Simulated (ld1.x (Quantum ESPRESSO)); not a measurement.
**Building the ultrasoft potential for Sb (Z = 51) (LDA (PZ), scalar-relativistic).**

* Element: Sb (Z = 51)
* Generator: ld1.x (Quantum ESPRESSO) 7.5
* Type: ultrasoft
* Functional: LDA (PZ)
* Relativity: scalar-relativistic
* Frozen core: [Kr]
* Valence charge: 15
* Reference configuration: 4d10 5s2 5p1 (charge +2)
* Partial waves: 5s (bound): rcut 1.15, rcutus 1.60 bohr; 5s channel at 1.65 Ry: rcut 1.15, rcutus 1.60 bohr; 5p (bound): rcut 1.85, rcutus 2.50 bohr; 5p channel at -0.9 Ry: rcut 1.85, rcutus 2.50 bohr; 4d (bound): rcut 0.95, rcutus 1.30 bohr; 4d channel at -0.25 Ry: rcut 0.95, rcutus 1.30 bohr
* Local potential: all-electron potential smoothed inside 1.15 bohr (lloc = -2)
* Core correction: a·sin(br)/r model core inside 1.00 bohr
* Augmentation charge: built from norm-conserving waves at rcut, not smoothed further

All-electron outer shells of the reference configuration (LDA (PZ), scalar-relativistic, ld1.x):

| shell | level (eV) | outermost node (bohr) | outermost maximum (bohr) |
| --- | --- | --- | --- |
| 4p | -120.13 | 0.39 | 0.76 |
| 4d | -51.98 | 0.38 | 0.84 |
| 5s | -29.82 | 0.95 | 1.83 |
| 5p | -20.41 | 1.03 | 2.16 |

(1) Does the generator finish with these settings?

Results:

(1) No. ld1.x (Quantum ESPRESSO) 7.5 stopped with "run_pseudo: Errors in PS-KS equation": the pseudo-atom solver did not find the valence states with the expected number of nodes, which is the usual sign of a ghost state. Before that it printed "Warning: n=1, l=0 expected 0 nodes, found 1".

Timing: the calculation behind this lasted 0.77 s of wall time on one thread (processor not recorded).
